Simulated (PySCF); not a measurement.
BiF2 (SMILES [F][Bi][F]), doublet, at a GFN2-xTB geometry (such geometries of metal compounds can be far from the true shape) (the spin is typed, not shown lowest) (core potentials on Bi).

Input for PySCF:
```python
from pyscf import gto, scf, dft

mol = gto.M(
    atom='''
Bi    0.21676949    0.09744039    0.08784468
F    -1.13429517    0.71672105   -1.36595467
F    -0.86480123   -1.61533800    0.55583154
''',
    basis='def2-tzvp',
    ecp={'Bi': 'def2-tzvp'},
    spin=1,
    verbose=4,
)

mf = dft.UKS(mol)
mf.xc = 'pbe'
mf = mf.density_fit(auxbasis='def2-universal-jkfit')
mf.kernel()
```

Task: What does this run give for the HOMO energy, dipole moment, nuclear repulsion energy, total energy, <S^2>, Mulliken (on the basis functions themselves) charges in atom order?

Result: 
```
Item                                                                                      Result
------------------------------------------------------------------  ----------------------------
HOMO energy                                                                             -5.20 eV
dipole moment                                                                             4.55 D
nuclear repulsion energy                                                             119.5034 Eh
total energy                                                                      -414.302149 Ha
<S^2>                                                                                      0.752
Mulliken (on the basis functions themselves) charges in atom order  Bi1 0.90, F2 -0.45, F3 -0.45
```

These values belong to the state on which the SCF converged, which isn't shown to be the lowest.
